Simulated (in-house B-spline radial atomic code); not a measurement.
Values are calculated unless marked as measured or tabulated.
Extrapolating the RPA correlation energy in partial waves: Og

All-electron RPA on r2SCAN orbitals from an all-electron radial atomic-structure program (B-spline basis), scalar-relativistic (spin-free one-electron X2C), finite nucleus, configuration [Rn] 5f14 6d10 7s2 7p6. Without the two-electron picture change, the correlation of inner shells comes somewhat too large for so heavy an element. Spin-orbit coupling, left out, splits p levels strongly here. With empty states up to angular momentum L the sums are:

| L | E_c(L) (hartree) |
| --- | --- |
| 5 | -9.605435 |
| 6 | -10.371243 |
| 7 | -10.790513 |
| 8 | -11.033744 |
| 9 | -11.178693 |

For large l each further wave adds A/(l + 1/2)⁴, because the basis must build the cusp where two electrons meet.

Task: Estimate the limit from L = 8 and L = 9.

Result: Wave 9 adds -0.144949, against a sum of (l + 1/2)⁻⁴ of 1.22774e-04, so A = -1180.6. The sum over l > 9 is ζ(4, 10.5) = 3.3168e-04, close to 1/(3 × 10³) = 3.3333e-04. The tail is -0.391589 and the limit -11.57028 hartree.

Task: How good is the estimate?

Result: A run to L = 11 sums to -11.32623 and extrapolates to -11.51953 hartree, 22.17 millihartree from the run before, so it has not settled and is itself too deep. The estimate differs from that by -50.75 millihartree, while the bare sum at L = 9 misses 340.8 millihartree (3.0 %).

Cost: 7 timed runs behind this took 8.8 to 17 s of wall time each (median 13 s), on one thread (processor not recorded).
